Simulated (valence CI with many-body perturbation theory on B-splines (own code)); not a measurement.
**Forbidden lines of Rg62+**

Calculated by configuration interaction combined with many-body perturbation theory (CI+MBPT): three valence electrons over a frozen Dirac-Fock core [Kr] 4d10, a basis of 8 s, 8 p, 9 d, 9 f, 6 g, 3 h, 2 i functions for each j, with the one-electron correlation potential Σ1 (screened to all orders), the two-electron term Σ2, the three-electron term Σ3, Breit, model QED; selected single and double excitations, second order for the rest (own B-spline code, finite nucleus).

No measured spectrum was set against this ion. As an estimate, large intervals hold to a few tenths of a per cent, small ones and those within an open d or f shell to about a per cent. Core correlation moves these levels by up to 12000 cm⁻¹, and in measured spectra 5 to 20 % of such shifts remained as error; rates that hang on mixing are uncertain with them. Only levels of the ground parity were solved; by the run's estimate the other parity begins above the list, which can be wrong where configurations are misplaced. The start configuration was taken from a lighter ion of the sequence.

Lines 1 to 50 of 120 in falling wavelength, among levels below 162.08 eV, chosen from the decays that carry over 1 % of a level's rate. Wavelengths and rates use the calculated energies. Electric multipoles are in the length gauge, E1 and E2 with the static RPA response of the core. S is in atomic units (e²a₀⁴ for E2 and M2, e²a₀⁶ for E3), for M1 in squared Bohr magnetons. Weak lines are less certain than strong ones. Lines between different terms over intervals too small for the method are left out, as are lines whose strength nearly cancels. The highest levels of a list are the least certain.

Levels are named by their leading jj configuration (3d3/2^4 stands for four electrons in 3d with j = 3/2), which in mixed levels can hold well under half, so a name can repeat and another be missing. Letters in brackets count levels of one name in rising energy.

```tsv
λ vac (Å)	Upper	Lower	Type	A (s⁻¹)	S (a.u.)
2895	(4f5/2^2 4f7/2) J=9/2 [b]	(4f5/2^2 4f7/2) J=11/2 [b]	M1	2.49e+02	2.24e+00
2778	(4f5/2^2 4f7/2) J=15/2	(4f5/2^2 4f7/2) J=13/2	M1	3.00e+02	3.82e+00
1865	(4f5/2^3) J=5/2	(4f5/2^3) J=3/2	M1	3.65e+01	5.28e-02
1716	(4f5/2^2 4f7/2) J=9/2 [b]	(4f5/2^2 4f7/2) J=7/2 [b]	M1	1.81e+03	3.38e+00
1467	(4f5/2^2 4f7/2) J=11/2 [b]	(4f5/2^2 4f7/2) J=13/2	M1	4.91e+02	6.91e-01
1402	(4f5/2^2 4f7/2) J=13/2	(4f5/2^2 4f7/2) J=11/2 [a]	M1	3.95e+03	5.66e+00
1006	(4f5/2^2 4f7/2) J=11/2 [b]	(4f5/2^2 4f7/2) J=9/2 [a]	M1	1.15e+03	5.21e-01
786.3	(4f5/2^2 4f7/2) J=7/2 [c]	(4f5/2^2 4f7/2) J=9/2 [b]	M1	3.35e+03	4.83e-01
746.8	(4f5/2^2 4f7/2) J=9/2 [b]	(4f5/2^2 4f7/2) J=9/2 [a]	M1	2.11e+03	3.25e-01
742.3	(4f5/2^3) J=5/2	(4f5/2^3) J=9/2	E2	3.84e+00	4.63e-03
717.1	(4f5/2^2 4f7/2) J=11/2 [b]	(4f5/2^2 4f7/2) J=11/2 [a]	M1	1.29e+03	2.12e-01
606.0	(4f5/2^2 4f7/2) J=7/2 [c]	(4f5/2^2 4f7/2) J=5/2 [b]	M1	1.84e+04	1.21e+00
578.5	(4f5/2 4f7/2^2) J=7/2 [c]	(4f5/2 4f7/2^2) J=7/2 [a]	M1	6.15e+03	3.53e-01
574.7	(4f5/2^2 4f7/2) J=9/2 [b]	(4f5/2^2 4f7/2) J=11/2 [a]	M1	4.91e+02	3.46e-02
567.7	(4f5/2 4f7/2^2) J=5/2 [c]	(4f5/2 4f7/2^2) J=5/2 [b]	M1	1.05e+04	4.25e-01
539.2	(4f5/2^2 4f7/2) J=7/2 [c]	(4f5/2^2 4f7/2) J=7/2 [b]	M1	2.53e+03	1.17e-01
527.3	(4f5/2 4f7/2^2) J=5/2 [c]	(4f5/2 4f7/2^2) J=3/2 [b]	M1	2.94e+04	9.59e-01
449.8	(4f5/2 4f7/2^2) J=7/2 [b]	(4f5/2^2 4f7/2) J=7/2 [c]	M1	1.12e+05	3.01e+00
444.6	(4f5/2^2 4f7/2) J=7/2 [c]	(4f5/2^2 4f7/2) J=7/2 [a]	M1	1.08e+03	2.81e-02
438.1	(4f5/2^2 4f7/2) J=7/2 [c]	(4f5/2^2 4f7/2) J=5/2 [a]	M1	1.03e+04	2.57e-01
406.8	(4f7/2^3) J=15/2	(4f5/2 4f7/2^2) J=17/2	M1	1.86e+04	7.43e-01
393.2	(4f5/2 4f7/2^2) J=9/2 [c]	(4f5/2^2 4f7/2) J=7/2 [c]	M1	2.86e+04	6.44e-01
380.3	(4f5/2^2 4f7/2) J=5/2 [a]	(4f5/2^3) J=5/2	M1	5.12e+04	6.27e-01
375.7	(4f5/2^2 4f7/2) J=3/2 [a]	(4f5/2^3) J=5/2	M1	3.31e+04	2.60e-01
375.5	(4f5/2^2 4f7/2) J=7/2 [a]	(4f5/2^3) J=5/2	M1	1.79e+04	2.81e-01
369.2	(4f5/2 4f7/2^2) J=11/2 [a]	(4f5/2^2 4f7/2) J=11/2 [b]	M1	4.02e+04	8.99e-01
362.0	(4f5/2 4f7/2^2) J=9/2 [b]	(4f5/2^2 4f7/2) J=9/2 [b]	M1	1.76e+05	3.09e+00
352.9	(4f5/2 4f7/2^2) J=13/2 [a]	(4f5/2^2 4f7/2) J=13/2	M1	1.34e+05	3.06e+00
350.7	(4f5/2 4f7/2^2) J=7/2 [c]	(4f5/2^2 4f7/2) J=7/2 [c]	M1	1.35e+05	1.73e+00
347.6	(4f5/2 4f7/2^2) J=3/2 [a]	(4f5/2^2 4f7/2) J=3/2 [b]	M1	2.28e+04	1.42e-01
346.0	(4f5/2 4f7/2^2) J=3/2 [a]	(4f5/2^2 4f7/2) J=5/2 [b]	M1	6.62e+04	4.06e-01
335.9	(4f5/2 4f7/2^2) J=11/2 [b]	(4f5/2^2 4f7/2) J=9/2 [b]	M1	1.33e+05	2.25e+00
335.9	(4f5/2 4f7/2^2) J=7/2 [a]	(4f5/2^2 4f7/2) J=7/2 [b]	M1	8.72e+04	9.79e-01
331.3	(4f5/2 4f7/2^2) J=15/2	(4f5/2^2 4f7/2) J=15/2	M1	3.21e+05	6.92e+00
327.1	(4f5/2^2 4f7/2) J=7/2 [b]	(4f5/2^3) J=5/2	M1	6.47e+05	6.72e+00
320.1	(4f5/2 4f7/2^2) J=5/2 [a]	(4f5/2^2 4f7/2) J=3/2 [b]	M1	7.05e+04	5.14e-01
315.9	(4f5/2^2 4f7/2) J=5/2 [a]	(4f5/2^3) J=3/2	M1	4.87e+05	3.41e+00
313.7	(4f7/2^3) J=9/2	(4f5/2 4f7/2^2) J=9/2 [b]	M1	7.49e+04	8.57e-01
312.7	(4f5/2^2 4f7/2) J=3/2 [a]	(4f5/2^3) J=3/2	M1	4.74e+05	2.15e+00
311.6	(4f7/2^3) J=15/2	(4f5/2 4f7/2^2) J=15/2	M1	3.97e+05	7.13e+00
310.4	(4f5/2 4f7/2^2) J=9/2 [a]	(4f5/2^2 4f7/2) J=7/2 [a]	M1	2.73e+05	3.02e+00
307.9	(4f5/2^2 4f7/2) J=11/2 [a]	(4f5/2^3) J=9/2	M1	9.54e+05	1.24e+01
307.7	(4f7/2^3) J=11/2	(4f5/2 4f7/2^2) J=11/2 [b]	M1	3.05e+05	3.96e+00
306.6	(4f5/2^2 4f7/2) J=5/2 [b]	(4f5/2^3) J=5/2	M1	3.74e+05	2.40e+00
305.3	(4f5/2^2 4f7/2) J=3/2 [b]	(4f5/2^3) J=5/2	M1	2.11e+05	8.92e-01
301.0	(4f5/2 4f7/2^2) J=11/2 [b]	(4f5/2^2 4f7/2) J=11/2 [b]	M1	3.86e+05	4.68e+00
300.4	(4f5/2 4f7/2^2) J=1/2	(4f5/2^2 4f7/2) J=3/2 [b]	M1	5.89e+05	1.18e+00
299.7	(4f5/2 4f7/2^2) J=1/2	(4f5/2^2 4f7/2) J=1/2	M1	7.39e+04	1.48e-01
299.2	(4f5/2 4f7/2^2) J=5/2 [a]	(4f5/2^2 4f7/2) J=7/2 [b]	M1	1.08e+05	6.42e-01
299.0	(4f5/2 4f7/2^2) J=9/2 [b]	(4f5/2^2 4f7/2) J=7/2 [b]	M1	7.68e+05	7.61e+00
```

The calculation behind this took 74 s of wall time on one thread of Intel Xeon 6975P-C (Granite Rapids). The host was shared with other jobs, which can slow a run.
